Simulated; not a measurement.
`C=[N][AlH][NH2]` and `C=[N][AlH2]` differ in one atom or group.

PBE0-D4/def2-TZVP geometries, multiplicity 1. Each molecule was computed in one conformer, which needn't be the lowest.

```tsv
property	`C=[N][AlH][NH2]`
HOMO–LUMO gap (B3LYP/def2-TZVPP) / eV	5.11
HOMO–LUMO gap (ωB97M-V/def2-TZVPP) / eV	10.04
HOMO–LUMO gap (PBE/def2-TZVPP) / eV	3.12
HOMO energy (PBE/def2-TZVPP) / eV	-5.06
LUMO energy (PBE/def2-TZVPP) / eV	-1.94
LUMO energy (PBE0/def2-TZVPP) / eV	-0.80
```

Q: Give the same properties after the change, and the shifts. (Estimate.)

A: The calculation gave: 
```json
{"property": "HOMO–LUMO gap (B3LYP/def2-TZVPP) / eV", "`C=[N][AlH2]`": "5.41", "shift": "0.30"}
{"property": "HOMO–LUMO gap (ωB97M-V/def2-TZVPP) / eV", "`C=[N][AlH2]`": "9.91", "shift": "-0.13"}
{"property": "HOMO–LUMO gap (PBE/def2-TZVPP) / eV", "`C=[N][AlH2]`": "3.46", "shift": "0.34"}
{"property": "HOMO energy (PBE/def2-TZVPP) / eV", "`C=[N][AlH2]`": "-5.56", "shift": "-0.50"}
{"property": "LUMO energy (PBE/def2-TZVPP) / eV", "`C=[N][AlH2]`": "-2.09", "shift": "-0.15"}
{"property": "LUMO energy (PBE0/def2-TZVPP) / eV", "`C=[N][AlH2]`": "-0.92", "shift": "-0.12"}
```

With PBE0 the HOMO falls by 0.42 eV and the LUMO falls by 0.12 eV, so the gap widens by about 0.30 eV. PBE moves the HOMO by -0.50 eV and ωB97M-V by -0.42 eV. The zero-point energy changes by -49.8 kJ/mol with -6 modes.

B3LYP here is the variant with VWN-RPA as its local correlation; programs differ in this.

Positive LUMOs are unbound, so they and the gaps depend on the basis.

Wall times of runs on species here (7 to 9 atoms): PBE0-D4/def2-TZVPP single point (2 runs), 1.7 to 2.9 s each; B97M-V/def2-TZVPP single point (2 runs), 6 to 10 s each; wB97M-V/def2-TZVPP single point (2 runs), 7 to 12 s each; PBE0-D4/def2-TZVP relaxation (2 runs), 14 to 24 s each; PBE0-D4/def2-TZVP vibrational analysis (2 runs), 51 s to 2 min each. They ran on 2 threads of Arm Neoverse V1. The hosts were shared, so the times are rough. The program was a development build.
